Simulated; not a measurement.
The rutherfordium ion Rf1.6+, configuration [Hg] 5f14 6p(1/2: 2, 3/2: 3.4) 6d1 7s2 (fractional occupations, a model configuration). Calculated with a radial shooting solver on a logarithmic mesh with Libxc functionals: Dirac Kohn-Sham, LDA (Slater exchange, Perdew-Wang correlation), spin-unpolarised, spherical densities, finite nucleus; open shells fill j = l - 1/2 first; Fermi nuclear charge, rms radius 5.95 fm (estimated from 0.836 A^(1/3) + 0.57 fm).

X-ray form factor f0, the Fourier transform of the density (f0(0) = 102.4):

sin(theta)/lambda (1/angstrom)  f0 (electrons)
0.05                                   101.227
0.1                                     98.096
0.15                                    93.831
0.2                                     89.127
0.25                                    84.355
0.3                                     79.679
0.4                                     70.955
0.5                                     63.420
0.6                                     57.162
0.8                                     47.728
1                                       41.001
1.25                                    34.721
1.5                                     29.712
2                                       21.911

The run behind this took 0.27 s of wall time on one thread (processor not recorded).
